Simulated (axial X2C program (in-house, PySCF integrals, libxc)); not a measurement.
NaFr⁺: cheaper levels and CCSD(T), with spin–orbit coupling

Computed with an axial X2C code built on PySCF integrals. Two-component (2c) means X2C with spin–orbit coupling and atomic mean-field two-electron Coulomb and Gaunt terms. Basis: Fr dyall-cv3z [16s18p12d6f1g], Na dyall-cv3z [9s8p5d2f] (cores contracted in-house); Gaussian nuclei, density fitting, unrestricted open shells. Masses: Fr 223.020 u, Na 22.990 u.

State: Ω = 1/2 (⟨Sz⟩ = 0.50, ⟨Lz⟩ = 0.00 at HF); fragments Fr+ + Na.

| level | Re (Å) | ωe (cm⁻¹) | De (eV) |
| --- | --- | --- | --- |
| PBE0 | 4.480 | 64.7 | 0.431 |
| HF | 4.778 | 58.9 | 0.317 |
| MP2 | 4.569 | 65.9 | 0.414 |
| CCSD | 4.556 | 66.4 | 0.416 |

Correlated methods: 9 electrons correlated (number of frozen shells: Fr 5 s, 4 p, 3 d, 1 f; Na 2 s, 1 p), 319 virtual spin orbitals or spinors in MP2, 79 natural virtuals in coupled cluster.

CCSD(T), same Hamiltonian and basis:

Re = 4.542 Å, ωe = 66.9 cm⁻¹, De = 0.43 eV; T1 = 0.009 (Lee–Taylor normalisation).

Question: Give the differences from CCSD(T) in the columns below.

Answer: 

```
level  ΔRe (Å)  Δωe (cm⁻¹)  ΔDe (eV)
 PBE0   -0.062        -2.2      0.00
   HF    0.236        -8.0     -0.11
  MP2    0.027        -1.0     -0.02
 CCSD    0.014        -0.5     -0.01
```

The state is one determinant whose occupation by symmetry is held fixed; it was picked as the lowest of a PBE0 search that is not exhaustive. De is counted from the lowest determinant-based energies of the atoms at the same level, without counterpoise correction. Density functionals use the spin component along the axis (collinear). CCSD and (T) use frozen natural virtuals with an MP2 correction for the truncation; (T) itself is uncorrected, so its De runs slightly low. With the outer-core shells frozen, correlated bond lengths of heavy atoms tend to come out a few hundredths of an ångström too long.

Time and hardware: 4 timed runs behind this (inputs of 2 atoms) needed 12 to 27 s of wall time each, on one thread of Arm Neoverse V1. The hosts were shared, so the times are rough.
